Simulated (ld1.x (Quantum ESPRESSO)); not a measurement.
## lutetium (Lu) TM semilocal: all-electron and pseudo phase curves

* Element: lutetium (Lu)
* Generator: ld1.x (Quantum ESPRESSO) 7.5
* Type: norm-conserving Troullier–Martins (semilocal form)
* Functional: PBE
* Relativity: scalar-relativistic
* Frozen core: [Kr] 4d10
* Valence charge: 25
* Reference configuration: 4f14 5s2 5p6 5d1 6s2 6p0
* Partial waves: 5s (bound): rc 2.00 bohr; 5p (bound): rc 1.30 bohr; 4f (bound): rc 0.75 bohr; 5d (bound): rc 2.25 bohr
* Local potential: the d channel
* Core correction: Bessel-smoothed model core, default radius (core density twice the valence density)

Occupied shells without a wave of their own: 6s. They enter only through the test configuration that unscreens the potential, and ld1.x also counts them in the model core charge.

The phase is arctan(r·u′/u) with u = r·R(r), unwrapped; energies in Ry, scanned from -6 to 5 Ry. A pole is an energy at which the radial function vanishes at the test radius. The pseudo phase is shifted by a multiple of π to meet the all-electron one at the reference energy, and phase errors are pseudo minus all-electron; the curves can meet again beyond the range given. Levels narrower than the energy grid can be missing from the lists of poles.

```csv
channel,radius (bohr),reference energy (Ry),"poles, all-electron","poles, pseudo",unbroken range about the reference energy with phases within 0.05 rad,phase error 1 Ry above the reference energy (rad)
s,2.44,-4.49,"-4.39, 4.10","-4.38, 1.97",not even at the reference energy,-0.005
p,2.44,-2.33,-2.02,-2.01,above -2.4,+0.002
d,2.44,-0.13,1.17,1.18,below 4.0,+0.003
f,2.44,-0.71,"-0.67, 4.97",-0.66,not even at the reference energy,+0.002
```

The potential misses its own reference levels by up to 1.5 eV, so it is not fit for use. ld1.x takes every shell without a wave as core, so the model core holds the 6s electrons as well and exchange and correlation see them twice. This cancels in the reference configuration, but the file is broken for other ones, and its errors say nothing about a proper core correction.

Phases in the d channel:

| E (Ry) | all-electron | pseudo |
| --- | --- | --- |
| -6.00 | 1.400 | 1.400 |
| -5.74 | 1.395 | 1.396 |
| -5.48 | 1.391 | 1.391 |
| -5.22 | 1.386 | 1.386 |
| -4.96 | 1.381 | 1.381 |
| -4.70 | 1.375 | 1.375 |
| -4.44 | 1.369 | 1.369 |
| -4.18 | 1.362 | 1.362 |
| -3.92 | 1.355 | 1.355 |
| -3.66 | 1.346 | 1.346 |
| -3.40 | 1.336 | 1.336 |
| -3.14 | 1.325 | 1.325 |
| -2.88 | 1.312 | 1.312 |
| -2.62 | 1.296 | 1.297 |
| -2.36 | 1.278 | 1.278 |
| -2.10 | 1.255 | 1.255 |
| -1.84 | 1.226 | 1.226 |
| -1.58 | 1.187 | 1.188 |
| -1.32 | 1.132 | 1.133 |
| -1.06 | 1.049 | 1.052 |
| -0.80 | 0.908 | 0.914 |
| -0.54 | 0.630 | 0.644 |
| -0.28 | 0.036 | 0.064 |
| -0.02 | -0.729 | -0.705 |
| 0.24 | -1.152 | -1.141 |
| 0.50 | -1.353 | -1.347 |
| 0.76 | -1.465 | -1.462 |
| 1.02 | -1.539 | -1.537 |
| 1.28 | -1.592 | -1.591 |
| 1.54 | -1.635 | -1.635 |
| 1.80 | -1.673 | -1.673 |
| 2.06 | -1.708 | -1.709 |
| 2.32 | -1.744 | -1.746 |
| 2.58 | -1.782 | -1.785 |
| 2.84 | -1.825 | -1.830 |
| 3.10 | -1.877 | -1.884 |
| 3.36 | -1.943 | -1.955 |
| 3.62 | -2.034 | -2.055 |
| 3.88 | -2.169 | -2.207 |
| 4.14 | -2.385 | -2.458 |
| 4.40 | -2.744 | -2.877 |
| 4.66 | -3.258 | -3.424 |
| 4.92 | -3.735 | -3.862 |

Timing: the calculation behind this took 4.4 s (wall time) on one thread (processor not recorded).
